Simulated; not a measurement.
An input meant for SiHBr3⁺ (charge 1, doublet; scaled by 1.05).

```yaml
crystal:
  periodic: [false, false, false]
  atoms:
    - {symbol: Si, position_ang: [0.000244, -0.001464, 0.143014]}
    - {symbol: H, position_ang: [0.007920, -0.015111, 1.695293]}
    - {symbol: Br, position_ang: [2.194784, 0.010591, -0.621549]}
    - {symbol: Br, position_ang: [-1.105679, 1.906308, -0.590854]}
    - {symbol: Br, position_ang: [-1.097259, -1.900314, -0.625914]}
basis:
  gaussian: {orbitals: def2-TZVP}
total_charge: 1
magnetization: {spin_polarized: true, initial_magnetization: 1}
hamiltonian: {xc: {name: B3LYP-D3}}
scf: {omitted_lower_state_checks: [starts]}
output: {forces: true}
```

```sh
$ dft run in.yaml --threads 4 --pin off --events-out ev --progress --plain --max-ram 3916MiB
```

**Question.** Predict how the program answers.

**Answer.** The input was rejected before any iteration. The method's name isn't one that the program takes here.
```
Error: YAML parse error: error: line 13 column 19: hamiltonian.xc: no functional is named "B3LYP-D3"; the names, which are not case-sensitive, are SVWN5, SPW92, PBE, PBE0, PBEsol, revPBE, revPBE0, RPBE, rPW86-PBE, HSE06, wPBEh, LC-wPBE, HISS, HF, BLYP, B3LYP, B3LYP5, BHLYP, CAM-B3LYP, r2SCAN, r2SCANh, r2SCAN0, r2SCAN50, B97, wB97, wB97X, wB97X-V, B97M-V, wB97M-V, B2PLYP, B2GP-PLYP, PBE0-DH, PBE-QIDH
11 | total_charge: 1
12 | magnetization: {spin_polarized: true, initial_magnetization: 1}
13 | hamiltonian: {xc: {name: B3LYP-D3}}
14 | scf: {omitted_lower_state_checks: [starts]}
15 | output: {forces: true}
```

Run time: the run behind this (5 atoms in its input) lasted 0.05 s of wall time on 4 threads of Intel Xeon at 2.5 GHz. The host was shared, and the program was a development build.
